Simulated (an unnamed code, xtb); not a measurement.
# Two structures of C3H10InN

Structure X: `CC(C)[NH][InH2]`, a singlet. Structure Y: a singlet given by its coordinates. Both are isolated molecules in the gas phase, relaxed with PBE0-D4/def2-SVP; the shapes shown needn't be the lowest conformers.

X (Å):

```xyz
15

C    -1.1379    0.4646   -0.5785
C    -1.0786   -0.9681   -0.0779
C    -0.9993   -1.9509   -1.2455
In    1.5582    0.0307    1.4253
N     0.0176   -1.1587    0.8465
H    -0.2256    0.7209   -1.1435
H    -1.9991    0.6117   -1.2469
H    -1.2303    1.1764    0.2567
H    -2.0366   -1.1657    0.4496
H    -0.0862   -1.7683   -1.8352
H    -1.8714   -1.8589   -1.9129
H    -0.9627   -2.9908   -0.8837
H     0.0399   -2.1080    1.2082
H     2.6219   -0.7987    2.4990
H     1.6460    1.6492    0.8600
```

Y (Å):

```json
{"atom": "C", "x (Å)": "1.0192", "y (Å)": "0.5029", "z (Å)": "0.0636"}
{"atom": "C", "x (Å)": "0.4104", "y (Å)": "-0.6622", "z (Å)": "0.8247"}
{"atom": "C", "x (Å)": "-1.1065", "y (Å)": "-0.5338", "z (Å)": "0.9605"}
{"atom": "In", "x (Å)": "-1.0526", "y (Å)": "0.6013", "z (Å)": "2.8643"}
{"atom": "N", "x (Å)": "0.9471", "y (Å)": "-0.6531", "z (Å)": "2.2133"}
{"atom": "H", "x (Å)": "2.1190", "y (Å)": "0.4362", "z (Å)": "0.0283"}
{"atom": "H", "x (Å)": "0.6502", "y (Å)": "0.5125", "z (Å)": "-0.9717"}
{"atom": "H", "x (Å)": "0.7450", "y (Å)": "1.4631", "z (Å)": "0.5298"}
{"atom": "H", "x (Å)": "0.7107", "y (Å)": "-1.5997", "z (Å)": "0.3152"}
{"atom": "H", "x (Å)": "0.8389", "y (Å)": "-1.5696", "z (Å)": "2.6477"}
{"atom": "H", "x (Å)": "1.9411", "y (Å)": "-0.4262", "z (Å)": "2.2493"}
{"atom": "H", "x (Å)": "-1.5870", "y (Å)": "-1.5123", "z (Å)": "1.1192"}
{"atom": "H", "x (Å)": "-1.5713", "y (Å)": "-0.0693", "z (Å)": "0.0792"}
{"atom": "H", "x (Å)": "-0.6456", "y (Å)": "2.2929", "z (Å)": "2.8579"}
{"atom": "H", "x (Å)": "-1.6142", "y (Å)": "-0.1657", "z (Å)": "4.3240"}
```

Close contacts (Å): C1–C2 1.52, C2–C3 1.53, C2–In4 2.81, C2–N5 1.49, C3–In4 2.22, In4–N5 2.45, C1–H6 1.10, C1–H7 1.10, C1–H8 1.10, C2–H9 1.11, C3–H12 1.10, C3–H13 1.10, In4–H14 1.74, In4–H15 1.74, N5–H10 1.02, N5–H11 1.02.

Estimate which is lower in electronic energy at CCSD(T)/def2-SVP + ΔMP2/def2-TZVPP, and by roughly how much.

CCSD(T)/def2-SVP + ΔMP2/def2-TZVPP gives E(Y) − E(X) = +0.59 kcal/mol, slightly favouring structure X, which is too small a margin to settle the true order.

How the difference moves with the method:

| level | geometry | E(Y) − E(X) (kcal/mol) | departure from the last row (kcal/mol) | job, with rough time for the two |
| --- | --- | --- | --- | --- |
| PBE0-D4/def2-SVP | PBE0-D4/def2-SVP | −0.75 | −1.33 | optimisation, 1.7 min |
| HF/def2-SVP | PBE0-D4/def2-SVP | +1.58 | +0.99 | part of the CCSD(T) run |
| MP2/def2-SVP | PBE0-D4/def2-SVP | +0.07 | −0.51 | part of the CCSD(T) run |
| CCSD(T)/def2-SVP | PBE0-D4/def2-SVP | +0.49 | −0.09 | single point |
| CCSD(T)/def2-SVP + ΔMP2/def2-TZVPP | PBE0-D4/def2-SVP | +0.59 |  | single point, 1.7 min |

The largest departure from CCSD(T)/def2-SVP + ΔMP2/def2-TZVPP is that of PBE0-D4/def2-SVP, 1.33 kcal/mol. Levels run at GFN2-xTB geometries aren't shown. The last row adds to CCSD(T) the change of the MP2 difference between the two basis sets, here +0.09 kcal/mol.

With thermal terms from frequencies at re-optimised GFN2-xTB minima (ideal gas, soft modes damped towards free rotors, one conformer each, 298.15 K, 1 atm): on the last row, ΔE + ΔZPE = +1.30, ΔH = +0.86, ΔG = +2.21 kcal/mol.

The correlated steps freeze 8 core orbitals; the filled d shell of In is correlated, in a basis made for valence electrons. Atoms past krypton carry core potentials in the def2 sets and no spin–orbit term is included. Run with the unnamed code, xtb 6.7.1; the last row on 2 threads of Arm Neoverse V2 on a shared host.

Wall times with 15 atoms in the input: unnamed code (10 runs), 0.52 to 71 s each. They ran on 2 threads of Arm Neoverse V2. The times give a sense of scale. The machines were shared with other jobs. The unnamed code was a development build.
